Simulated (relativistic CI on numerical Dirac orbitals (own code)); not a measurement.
**Lv²⁴⁺: q coefficients and field-shift factors**

Method of calculation: Dirac-Coulomb-Breit CI, KLI orbitals optimised for each configuration, derivatives by finite differences, unscaled Slater integrals, QED left out (own radial code, finite nucleus).

Configuration list (outside the closed core [Rn]): 5f⁶, 5f⁵7s, 5f⁴7s². Levels of other configurations are missing.

With x = (α/α₀)² − 1 an excitation energy changes as ω = ω₀ + qx; K = 2q/ω₀ is the relative enhancement. Terms are leading LS components, so labels can repeat. The field-shift factor is F = δν/δ⟨r²⟩ for the transition from the lowest level.

Lowest level 5f⁶ ³P0.

| Level | ω₀ (cm⁻¹) | q (cm⁻¹) | F (GHz/fm²) |
| --- | --- | --- | --- |
| 5f⁶ ⁵D1 | 61539.9 | 70330 | 55.5 |
| 5f⁶ ⁷F2 | 91408.1 | 82770 | 69.8 |
| 5f⁶ ³H6 | 96858.9 | 67210 | 62.1 |
| 5f⁶ ⁷F3 | 104531.5 | 80330 | 71.5 |
| 5f⁶ ⁵G4 | 113913.1 | 80980 | 74.1 |
| 5f⁶ ⁵G5 | 116359.6 | 78480 | 73.2 |
| 5f⁶ ⁷F0 | 135718.7 | 138000 | 112 |
| 5f⁶ ⁷F2 | 144615.3 | 123400 | 106 |
| 5f⁶ ⁵G6 | 154965.4 | 138700 | 117 |
| 5f⁶ ⁷F3 | 156321.6 | 135800 | 116 |
| 5f⁶ ⁷F1 | 162856.3 | 144800 | 123 |
| 5f⁶ ⁷F4 | 165605.6 | 138700 | 120 |
| 5f⁶ ⁵L7 | 168680.8 | 134900 | 118 |

At this charge energies of transitions that change n are usually good to better than 1 %, and those within a shell (Δn = 0) to a few per cent. Terms inside the open d or f shell come out 10 to 20 % too wide with unscaled integrals.

Problem. Which transition from the lowest level has the largest |K|?

Solution. 5f⁶ ⁵D1 at 61539.9 cm⁻¹, K = 2.29.
